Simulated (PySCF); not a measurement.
Static response to an electric field

GeH2Me(NMeEt), C4H13GeN.
Geometry (PBE0-D3(BJ)/def2-SVP, Å), atoms numbered from 1 in this order:
```xyz
19
C4H13GeN angstrom
Ge     0.6928    1.2852    0.2662
H      1.2699    1.0432    1.6896
H      1.8704    1.4768   -0.7109
C     -0.4740    2.8449    0.3145
H     -1.2240    2.7579    1.1137
H     -0.9908    2.9623   -0.6487
H      0.1248    3.7472    0.5068
N     -0.2566   -0.1501   -0.3894
C     -1.5243   -0.4805    0.2089
C      0.4627   -1.2637   -0.9672
C      1.0399   -2.2707    0.0237
H     -2.1477   -1.0494   -0.5062
H     -1.4592   -1.0880    1.1359
H     -2.0835    0.4346    0.4608
H     -0.2181   -1.7915   -1.6641
H      1.2787   -0.8630   -1.5932
H      1.5656   -3.0831   -0.5020
H      1.7585   -1.7883    0.7057
H      0.2522   -2.7305    0.6406
```

Level: B3LYP/def2-SVPD (PySCF), static field, nuclei fixed, core orbitals frozen in the response. The polarisability tensor in these axes (au):

```
x    90.06  -2.39  -0.68
y    -2.39 103.44   4.69
z    -0.68   4.69  81.62
```

Give the principal values, the mean and the anisotropy Δα = √{½[(α1 − α2)² + (α2 − α3)² + (α1 − α3)²]}.

Principal values 80.65, 89.65 and 104.83 au; mean 91.71 au = 13.59 Å³ = 15.12 × 10⁻⁴⁰ C²·m²/J; Δα = 21.16 au (23 % of the mean).

What is the dipole moment, and where does it point?

(-0.41, 0.06, 0.09) D, 0.43 D in size, pointing from the negative to the positive side. Measured along this direction, the outermost atoms are H17 at the negative end and H14 at the positive end.

What would n − 1 = 2πNα be for an ideal gas of these molecules at 298.15 K and 1 atm, electronic part alone?

N = p/kT = 2.4615 × 10¹⁹ cm⁻³, so n − 1 = 2π × N × 13.59 × 10⁻²⁴ cm³ = 2102 × 10⁻⁶ at long wavelengths, for an ideal gas.

Find the Langevin capture rate constant for NH4+ (18.034 u) meeting this molecule (149.026 u), k = 2.342 × 10⁻⁹ cm³/s × √(α in Å³ / reduced mass in u).

The reduced mass is 16.09 u, so k = 2.15 × 10⁻⁹ cm³/s. The formula leaves out the permanent dipole, which adds to the capture rate.

Rayleigh depolarisation ratio (linearly polarised light, static tensor)?

ρ = 3Δα²/(45ᾱ² + 4Δα²) = 1343.5/(378480 + 1791.3) = 0.00353.

Form Σ f/ω² (atomic units) for the 15 lowest TDDFT singlets, given as eV and f, and set it beside the mean polarisability, which is this sum over all singlets: 5.21, 0.0200; 5.50, 0.0087; 5.75, 0.0274; 5.98, 0.0019; 6.34, 0.0155; 6.45, 0.0408; 6.81, 0.0269; 6.89, 0.0203; 7.20, 0.0066; 7.43, 0.0280; 7.61, 0.0369; 7.83, 0.0140; 7.92, 0.0194; 7.94, 0.0058; 7.98, 0.0147.

They add up to 4.75 au, 5.2 % of the 91.71 au; the largest single term is 0.73 au, from the state at 6.45 eV. Terms in order: 0.55, 0.21, 0.61, 0.04, 0.29, 0.73, 0.43, 0.32, 0.09, 0.38, 0.47, 0.17, 0.23, 0.07, 0.17 au. Higher excitations give the rest. The strengths listed sum to 0.287.

Estimate the molar refractivity from the static electronic polarisability.

Lorentz–Lorenz: R = (4π/3)N_A α = 2.5225 cm³/(mol·Å³) × 13.59 Å³ = 34.3 cm³/mol, in the limit of long wavelengths.

Isolated species at its PBE0-D3(BJ)/def2-SVP geometry (one conformer only). The calculation is non-relativistic, for germanium too.

Run time: the TDDFT B3LYP/def2-SVPD run behind this (19 atoms in its input) took 2.2 min of wall time on one thread of AMD EPYC, with a peak memory of 1 GiB. The host was shared, so the time is rough.
